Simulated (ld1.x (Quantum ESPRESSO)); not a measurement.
Cutoff test, La (Z = 57), RRKJ

La (Z = 57), norm-conserving RRKJ (Kleinman–Bylander form), made with ld1.x (Quantum ESPRESSO) 7.5 (revPBE, scalar-relativistic). Core [Kr] 4d10, reference 4f0 5s2 5p6 5d1 6s1.5 6p0.5. Waves: 5p (bound): rc 2.65 bohr; 5d (bound): rc 3.90 bohr; 4f (bound, empty): rc 1.75 bohr; 5s (bound): rc 2.25 bohr. Local part: the s channel. Core correction: a·sin(br)/r model core inside 1.35 bohr. rho0 = 0.02.

Occupied shells without a wave of their own: 6p, 6s. They enter only through the test configuration that unscreens the potential, and ld1.x also counts them in the model core charge.

The pseudo-atom Hamiltonian at the reference potential is diagonalised in spherical Bessel functions j_l(qr) that vanish at 20 bohr, with q² up to the cutoff. All-electron valence levels (Ry): 5p -1.6875, 6p -0.1172, 5d -0.2575, 4f -0.3585, 5s -2.9017, 6s -0.2900.

Task: How do the lowest levels (Ry) of each channel move with the cutoff, and are there ghosts?

Result:

| cutoff (Ry) | p #1 | p #2 | d #1 | f #1 | f #2 | s #1 | s #2 | Σ f·Δε (mRy) |
| --- | --- | --- | --- | --- | --- | --- | --- | --- |
| 8 | -1.6790 | -0.1169 | -0.2540 | 0.0697 | 0.1776 | -2.8121 | -0.3154 | 251.4 |
| 10 | -1.6853 | -0.1179 | -0.2572 | 0.0697 | 0.1773 | -2.8518 | -0.3172 | 127.4 |
| 12 | -1.6855 | -0.1180 | -0.2575 | 0.0697 | 0.1771 | -2.8796 | -0.3204 | 65.7 |
| 15 | -1.6866 | -0.1183 | -0.2575 | 0.0697 | 0.1768 | -2.8920 | -0.3233 | 29.7 |
| 18 | -1.6873 | -0.1187 | -0.2575 | 0.0697 | 0.1767 | -2.8949 | -0.3254 | 16.6 |
| 21 | -1.6875 | -0.1189 | -0.2575 | 0.0697 | 0.1766 | -2.8952 | -0.3257 | 14.2 |
| 30 | -1.6875 | -0.1191 | -0.2575 | 0.0696 | 0.1758 | -2.8998 | -0.3258 | 4.7 |
| 35 | -1.6875 | -0.1191 | -0.2575 | 0.0695 | 0.1742 | -2.9013 | -0.3261 | 1.2 |
| 40 | -1.6875 | -0.1191 | -0.2575 | 0.0692 | 0.1689 | -2.9015 | -0.3262 | 0.6 |
| 45 | -1.6875 | -0.1191 | -0.2575 | 0.0056 | 0.0719 | -2.9015 | -0.3262 | 0.5 |
| 50 | -1.6875 | -0.1191 | -0.2575 | -0.1593 | 0.0704 | -2.9016 | -0.3262 | 0.3 |
| 400 | -1.6875 | -0.1191 | -0.2575 | -0.3586 | 0.0702 | -2.9017 | -0.3263 | 0.0 |

Result: no extra level below or beside the all-electron valence levels (p, d, f, s tested); 10 mRy is reached at 30 Ry and 1 mRy at 40 Ry.

The cutoffs count occupied waves only; the empty 4f level needs 70 Ry at the loose tolerance. The potential misses its own reference levels by up to 0.5 eV. ld1.x takes every shell without a wave as core, so the model core holds the 6p, 6s electrons as well and exchange and correlation see them twice. This cancels in the reference configuration, but the file is broken for other ones, and its errors say nothing about a proper core correction. Its largest configuration-test error is -1823 meV.

Run time: the calculation behind this needed 1.7 s (wall time) on one thread (processor not recorded).
